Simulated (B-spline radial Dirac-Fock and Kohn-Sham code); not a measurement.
Widths and yields of inner-shell holes in Cl⁻

System: the Cl⁻ ion, [Ne] 3s2 3p6, inside a Watson sphere of charge +1 and radius 1.81 Å (a model of the Madelung potential; inside it an electron's potential energy is lowered by 8.0 eV).

Calculated with an atomic code on a B-spline grid, using a relativistic independent-particle model: LDA orbitals of the hole state, radiative multipoles to third order, Auger rates from the Coulomb interaction with a continuum orbital, Dirac-Fock energies.

Partial widths are in eV. Coster-Kronig decay leaves a hole in the same principal shell; its rates are the weakest part of the model, often 1.5 to 2.5 times too large and more for N holes. Holes without an open Auger channel, or with an unreliable SCF state, are not listed.

| hole | radiative | Auger | Coster-Kronig | total | fluorescence yield | lifetime (fs) |
| --- | --- | --- | --- | --- | --- | --- |
| 1s | 0.0585 | 0.539 | 0 | 0.598 | 0.0978 | 1.10 |
| 2s | 0.000212 | 0.103 | 2.35 | 2.45 | 8.65e-05 | 0.269 |
| 2p1/2 | 1.54e-05 | 0.128 | 0 | 0.128 | 0.000120 | 5.15 |
| 2p3/2 | 1.57e-05 | 0.128 | 0 | 0.128 | 0.000122 | 5.13 |
